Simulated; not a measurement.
CH7ClOSi2 can be A, `O[SiH2]C[SiH2]Cl`, or B, `CO[SiH2][SiH2]Cl`.

Program: an electronic-structure code. Geometries: PBE0-D4/def2-TZVP. ΔE: electronic, gas phase. CCSD(T)/CBS is the MP2 limit (def2-TZVPP, def2-QZVPP) plus CCSD(T) − MP2 in def2-TZVPP, frozen cores. DFT in def2-TZVPP. B3LYP here is the variant with VWN-RPA as its local correlation; programs differ in this. One conformer a species, not always the lowest.

A:

Z-matrix (Å, degrees):
```
Si
C 1 1.869
O 1 1.650 2 111.7
H 1 1.482 2 109.5 3 116.2
H 1 1.490 2 109.5 3 -123.0
Si 2 1.858 1 113.5 3 -41.7
H 2 1.095 1 110.4 3 80.7
H 2 1.096 1 108.1 3 -162.5
H 3 0.958 1 118.5 2 -75.0
Cl 6 2.065 2 110.1 1 -169.9
H 6 1.481 2 111.2 1 71.9
H 6 1.482 2 111.3 1 -51.4
```

B:

Z-matrix (Å, degrees):
```
C
O 1 1.411
H 1 1.091 2 108.3
H 1 1.096 2 111.3 3 -119.3
H 1 1.096 2 111.3 3 119.3
Si 2 1.645 1 122.8 3 -180.0
Si 6 2.339 2 106.7 1 -179.9
H 6 1.492 2 111.1 1 -59.6
H 6 1.492 2 111.1 1 59.8
Cl 7 2.068 6 106.4 2 179.7
H 7 1.484 6 112.7 2 61.7
H 7 1.484 6 112.7 2 -62.2
```

(1) Which isomer does CCSD(T)/CBS put lower? Give the gap. (Estimate.)

(2) Give E(B) − E(A) in kcal/mol with HF/def2-TZVPP, B3LYP, CCSD/def2-TZVPP, CCSD(T)/def2-TZVPP, B3LYP-D4, PBE0-D4, r2SCAN-D4. (Estimate.)

Largest T1 diagnostic: 0.011.

Answers

(1) The calculation gave: A, by 29.2 kcal/mol.

(2) The program gave: HF/def2-TZVPP 25.6, B3LYP 25.1, CCSD/def2-TZVPP 28.3, CCSD(T)/def2-TZVPP 28.6, B3LYP-D4 26.0, PBE0-D4 26.7, r2SCAN-D4 28.2. None reverses the order clearly.

From PBE to PBE0 (25 % exact exchange), in def2-TZVPP and without D4, E(B) − E(A) moves by +1.5 kcal/mol. The D4 term adds +0.9 kcal/mol with B3LYP and +0.5 kcal/mol with PBE0; it sums over pairs of atoms, weighted by their polarisabilities, and B3LYP, whose exchange is more repulsive, gets the larger term.

Wall-clock times of runs on species here (12 atoms): PBE0-D4/def2-TZVPP single point (2 runs), 4.3 to 5.5 s each; r2SCAN-D4/def2-TZVPP single point (2 runs), 6 to 7.5 s each; B3LYP-D4/def2-TZVPP single point (2 runs), 7 to 8.5 s each; PBE0-D4/def2-TZVP relaxation (2 runs), 31 to 67 s each; PBE0-D4/def2-TZVP vibrational analysis, 3.2 min; CCSD(T)/def2-TZVPP single point (2 runs), 4 to 4.1 min each. They ran on 4 threads of Arm Neoverse V1 or Arm Neoverse V2. The hosts were shared, and the program was a development build.
